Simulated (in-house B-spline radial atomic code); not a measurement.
Whole-atom quantities along the 17-electron series, configuration 1s2 2s2 2p6 3s2 3p1/2(2) 3p3/2(3). Breit and QED terms are first order and not part of the total energy; the density at the nucleus is averaged over the nuclear charge. Computed with an all-electron radial atomic-structure program (B-spline basis): Dirac-Hartree-Fock, jj configuration that fills j = l - 1/2 first, finite nuclei.

```json
{"ion": "Dy49+", "Z": "66", "E/Z² (Eh)": "-2.2651", "Σ<r²> (bohr²)": "0.42779", "n(0)/Z³ (bohr⁻³)": "2.4047", "Lamb diamagnetic shielding (ppm)": "5900.39", "repulsion over attraction": "0.048303", "Breit energy (eV)": "271.59", "self-energy (eV)": "246.96", "vacuum polarisation (eV)": "-39.834"}
{"ion": "Ho50+", "Z": "67", "E/Z² (Eh)": "-2.2728", "Σ<r²> (bohr²)": "0.41212", "n(0)/Z³ (bohr⁻³)": "2.4955", "Lamb diamagnetic shielding (ppm)": "6017.62", "repulsion over attraction": "0.047537", "Breit energy (eV)": "285.33", "self-energy (eV)": "261.07", "vacuum polarisation (eV)": "-42.723"}
{"ion": "Er51+", "Z": "68", "E/Z² (Eh)": "-2.2805", "Σ<r²> (bohr²)": "0.39724", "n(0)/Z³ (bohr⁻³)": "2.5814", "Lamb diamagnetic shielding (ppm)": "6136.2", "repulsion over attraction": "0.04679", "Breit energy (eV)": "299.56", "self-energy (eV)": "275.83", "vacuum polarisation (eV)": "-45.787"}
{"ion": "Tm52+", "Z": "69", "E/Z² (Eh)": "-2.2882", "Σ<r²> (bohr²)": "0.38309", "n(0)/Z³ (bohr⁻³)": "2.6827", "Lamb diamagnetic shielding (ppm)": "6256.26", "repulsion over attraction": "0.046061", "Breit energy (eV)": "314.3", "self-energy (eV)": "291.25", "vacuum polarisation (eV)": "-49.052"}
{"ion": "Yb53+", "Z": "70", "E/Z² (Eh)": "-2.2959", "Σ<r²> (bohr²)": "0.36961", "n(0)/Z³ (bohr⁻³)": "2.7715", "Lamb diamagnetic shielding (ppm)": "6377.72", "repulsion over attraction": "0.045351", "Breit energy (eV)": "329.55", "self-energy (eV)": "307.37", "vacuum polarisation (eV)": "-52.506"}
{"ion": "Lu54+", "Z": "71", "E/Z² (Eh)": "-2.3036", "Σ<r²> (bohr²)": "0.35677", "n(0)/Z³ (bohr⁻³)": "2.8686", "Lamb diamagnetic shielding (ppm)": "6500.74", "repulsion over attraction": "0.044658", "Breit energy (eV)": "345.33", "self-energy (eV)": "324.2", "vacuum polarisation (eV)": "-56.178"}
{"ion": "Hf55+", "Z": "72", "E/Z² (Eh)": "-2.3114", "Σ<r²> (bohr²)": "0.34453", "n(0)/Z³ (bohr⁻³)": "2.9851", "Lamb diamagnetic shielding (ppm)": "6625.43", "repulsion over attraction": "0.043981", "Breit energy (eV)": "361.66", "self-energy (eV)": "341.79", "vacuum polarisation (eV)": "-60.093"}
{"ion": "Ta56+", "Z": "73", "E/Z² (Eh)": "-2.3192", "Σ<r²> (bohr²)": "0.33285", "n(0)/Z³ (bohr⁻³)": "3.1029", "Lamb diamagnetic shielding (ppm)": "6751.76", "repulsion over attraction": "0.043319", "Breit energy (eV)": "378.54", "self-energy (eV)": "360.16", "vacuum polarisation (eV)": "-64.246"}
{"ion": "W57+", "Z": "74", "E/Z² (Eh)": "-2.327", "Σ<r²> (bohr²)": "0.3217", "n(0)/Z³ (bohr⁻³)": "3.2248", "Lamb diamagnetic shielding (ppm)": "6879.81", "repulsion over attraction": "0.042672", "Breit energy (eV)": "396", "self-energy (eV)": "379.34", "vacuum polarisation (eV)": "-68.655"}
{"ion": "Re58+", "Z": "75", "E/Z² (Eh)": "-2.3349", "Σ<r²> (bohr²)": "0.31104", "n(0)/Z³ (bohr⁻³)": "3.3555", "Lamb diamagnetic shielding (ppm)": "7009.67", "repulsion over attraction": "0.04204", "Breit energy (eV)": "414.04", "self-energy (eV)": "399.38", "vacuum polarisation (eV)": "-73.34"}
{"ion": "Os59+", "Z": "76", "E/Z² (Eh)": "-2.3429", "Σ<r²> (bohr²)": "0.30085", "n(0)/Z³ (bohr⁻³)": "3.4842", "Lamb diamagnetic shielding (ppm)": "7141.35", "repulsion over attraction": "0.041422", "Breit energy (eV)": "432.68", "self-energy (eV)": "420.29", "vacuum polarisation (eV)": "-78.304"}
{"ion": "Ir60+", "Z": "77", "E/Z² (Eh)": "-2.3509", "Σ<r²> (bohr²)": "0.2911", "n(0)/Z³ (bohr⁻³)": "3.6324", "Lamb diamagnetic shielding (ppm)": "7275.05", "repulsion over attraction": "0.040816", "Breit energy (eV)": "451.94", "self-energy (eV)": "442.11", "vacuum polarisation (eV)": "-83.592"}
{"ion": "Pt61+", "Z": "78", "E/Z² (Eh)": "-2.359", "Σ<r²> (bohr²)": "0.28176", "n(0)/Z³ (bohr⁻³)": "3.7802", "Lamb diamagnetic shielding (ppm)": "7410.71", "repulsion over attraction": "0.040224", "Breit energy (eV)": "471.84", "self-energy (eV)": "464.9", "vacuum polarisation (eV)": "-89.197"}
{"ion": "Au62+", "Z": "79", "E/Z² (Eh)": "-2.3672", "Σ<r²> (bohr²)": "0.27281", "n(0)/Z³ (bohr⁻³)": "3.9398", "Lamb diamagnetic shielding (ppm)": "7548.5", "repulsion over attraction": "0.039643", "Breit energy (eV)": "492.38", "self-energy (eV)": "488.68", "vacuum polarisation (eV)": "-95.155"}
{"ion": "Hg63+", "Z": "80", "E/Z² (Eh)": "-2.3754", "Σ<r²> (bohr²)": "0.26423", "n(0)/Z³ (bohr⁻³)": "4.1029", "Lamb diamagnetic shielding (ppm)": "7688.45", "repulsion over attraction": "0.039074", "Breit energy (eV)": "513.59", "self-energy (eV)": "513.5", "vacuum polarisation (eV)": "-101.47"}
{"ion": "Tl64+", "Z": "81", "E/Z² (Eh)": "-2.3837", "Σ<r²> (bohr²)": "0.25601", "n(0)/Z³ (bohr⁻³)": "4.2802", "Lamb diamagnetic shielding (ppm)": "7830.71", "repulsion over attraction": "0.038516", "Breit energy (eV)": "535.5", "self-energy (eV)": "539.42", "vacuum polarisation (eV)": "-108.2"}
{"ion": "Pb65+", "Z": "82", "E/Z² (Eh)": "-2.3922", "Σ<r²> (bohr²)": "0.24811", "n(0)/Z³ (bohr⁻³)": "4.4625", "Lamb diamagnetic shielding (ppm)": "7975.32", "repulsion over attraction": "0.037969", "Breit energy (eV)": "558.1", "self-energy (eV)": "566.47", "vacuum polarisation (eV)": "-115.33"}
{"ion": "Bi66+", "Z": "83", "E/Z² (Eh)": "-2.4007", "Σ<r²> (bohr²)": "0.24052", "n(0)/Z³ (bohr⁻³)": "4.6569", "Lamb diamagnetic shielding (ppm)": "8122.41", "repulsion over attraction": "0.037432", "Breit energy (eV)": "581.43", "self-energy (eV)": "594.69", "vacuum polarisation (eV)": "-122.91"}
{"ion": "Po67+", "Z": "84", "E/Z² (Eh)": "-2.4093", "Σ<r²> (bohr²)": "0.23324", "n(0)/Z³ (bohr⁻³)": "4.8534", "Lamb diamagnetic shielding (ppm)": "8272.02", "repulsion over attraction": "0.036906", "Breit energy (eV)": "605.49", "self-energy (eV)": "624.15", "vacuum polarisation (eV)": "-130.94"}
{"ion": "At68+", "Z": "85", "E/Z² (Eh)": "-2.418", "Σ<r²> (bohr²)": "0.22623", "n(0)/Z³ (bohr⁻³)": "5.0884", "Lamb diamagnetic shielding (ppm)": "8424.53", "repulsion over attraction": "0.036387", "Breit energy (eV)": "630.34", "self-energy (eV)": "654.89", "vacuum polarisation (eV)": "-139.54"}
{"ion": "Rn69+", "Z": "86", "E/Z² (Eh)": "-2.4268", "Σ<r²> (bohr²)": "0.21949", "n(0)/Z³ (bohr⁻³)": "5.258", "Lamb diamagnetic shielding (ppm)": "8579.23", "repulsion over attraction": "0.035881", "Breit energy (eV)": "655.94", "self-energy (eV)": "686.93", "vacuum polarisation (eV)": "-148.5"}
{"ion": "Fr70+", "Z": "87", "E/Z² (Eh)": "-2.4358", "Σ<r²> (bohr²)": "0.213", "n(0)/Z³ (bohr⁻³)": "5.5048", "Lamb diamagnetic shielding (ppm)": "8737.38", "repulsion over attraction": "0.03538", "Breit energy (eV)": "682.38", "self-energy (eV)": "720.39", "vacuum polarisation (eV)": "-158.18"}
{"ion": "Ra71+", "Z": "88", "E/Z² (Eh)": "-2.4448", "Σ<r²> (bohr²)": "0.20675", "n(0)/Z³ (bohr⁻³)": "5.755", "Lamb diamagnetic shielding (ppm)": "8898.51", "repulsion over attraction": "0.034889", "Breit energy (eV)": "709.65", "self-energy (eV)": "755.33", "vacuum polarisation (eV)": "-168.44"}
{"ion": "Ac72+", "Z": "89", "E/Z² (Eh)": "-2.4541", "Σ<r²> (bohr²)": "0.20073", "n(0)/Z³ (bohr⁻³)": "6.0624", "Lamb diamagnetic shielding (ppm)": "9063.23", "repulsion over attraction": "0.034404", "Breit energy (eV)": "737.81", "self-energy (eV)": "791.82", "vacuum polarisation (eV)": "-179.46"}
{"ion": "Th73+", "Z": "90", "E/Z² (Eh)": "-2.4634", "Σ<r²> (bohr²)": "0.19493", "n(0)/Z³ (bohr⁻³)": "6.2925", "Lamb diamagnetic shielding (ppm)": "9230.46", "repulsion over attraction": "0.03393", "Breit energy (eV)": "766.79", "self-energy (eV)": "829.91", "vacuum polarisation (eV)": "-190.94"}
```

Problem. With what power of Z does the column «Breit energy (eV)» change over this range?

Solution. A fit of the logarithm of its size against log Z from Z = 66 to 90 has slope 3.34.

Run times: 25 timed runs behind this needed 0.15 to 0.49 s of wall time each (median 0.23 s), on one thread (processor not recorded).
